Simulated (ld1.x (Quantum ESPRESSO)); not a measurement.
## Which change was made? (Pa, RRKJ)

Pa (Z = 91), norm-conserving RRKJ (Kleinman–Bylander form), made with ld1.x (Quantum ESPRESSO) 7.5 (PBE, fully relativistic). Core [Xe] 4f14 5d10, reference 5f2 6s2 6p6 6d2 7s1 7p0. Waves: 6s (bound): rc 2.60 bohr; 6d (bound): rc 3.60 bohr; 5f (bound): rc 1.55 bohr; 6p (bound): rc 2.45 bohr. Local part: the p channel. Core correction: none. rho0 = 0.005.

Open shells are filled in proportion to 2j + 1 (rel_dist='average').

Occupied shells without a wave of their own: 7s. They enter only through the test configuration that unscreens the potential.

Cutoffs, loose and tight: the cutoffs (Ry, on a coarse ladder) from which the occupation-weighted sum of valence levels, in a spherical-Bessel basis at the reference potential, stays within 10 and 1 mRy of its value at 400 Ry. They do not see the model core or the augmentation charge, which bear on the density cutoff. Test errors are all-electron minus pseudo excitation energies from the reference, over the configurations 5f2 6s2 6p6 6d1 7s2 7p0; 5f2 6s2 6p6 6d1 7s1 7p0; 5f2 6s2 6p6 6d1 7s0 7p0; 5f2 6s2 6p6 6d0 7s2 7p1; 5f2 6s2 6p6 6d0 7s0 7p0; 5f2 6s2 6p6 6d1 7s1 7p1; 5f2 6s2 6p5 6d1 7s2 7p0; variants that change the core or the reference have their own tests. The largest error is taken over the tests solved by every variant that gives reliable tests at all, those not shown here included: 5f2 6s2 6p5 6d1 7s2 7p0; 5f2 6s2 6p6 6d0 7s0 7p0; 5f2 6s2 6p6 6d1 7s0 7p0; 5f2 6s2 6p6 6d1 7s1 7p0; 5f2 6s2 6p6 6d1 7s2 7p0.

The base gives: outcome: generated, misses its reference levels by 5.77 eV; bound ghosts: not determined; largest test error (meV): -1693.

Question: After one change the result is: outcome: failed: run_pseudo: Errors in PS-KS equation. Which change was it?
A. wave 6p (bound): rc 2.45 bohr becomes 6p (bound): rc 3.70 bohr
B. wave 6p (bound): rc 2.45 bohr becomes 6p (bound): rc 2.32 bohr
C. wave 6p (bound): rc 2.45 bohr becomes 6p (bound): rc 2.92 bohr
D. wave 6p (bound): rc 2.45 bohr becomes 6p (bound): rc 1.64 bohr
E. wave 6p (bound): rc 2.45 bohr becomes 6p (bound): rc 2.06 bohr

Answer: A. The others give: wave 6p (bound): rc 2.45 bohr becomes 6p (bound): rc 2.06 bohr → outcome: generated, misses its reference levels by 5.82 eV; bound ghosts: not determined; largest test error (meV): +750 | wave 6p (bound): rc 2.45 bohr becomes 6p (bound): rc 1.64 bohr → outcome: generated, misses its reference levels by 5.87 eV; bound ghosts: not determined; largest test error (meV): +864 | wave 6p (bound): rc 2.45 bohr becomes 6p (bound): rc 2.92 bohr → outcome: failed: the pseudo-atom did not reach self-consistency | wave 6p (bound): rc 2.45 bohr becomes 6p (bound): rc 2.32 bohr → outcome: generated, misses its reference levels by 5.79 eV; bound ghosts: not determined; largest test error (meV): +1197.

Timing: 6 timed runs behind this (2 unconverged or failed) lasted 0.71 to 4.3 s of wall time each (median 3 s), on one thread (processor not recorded).
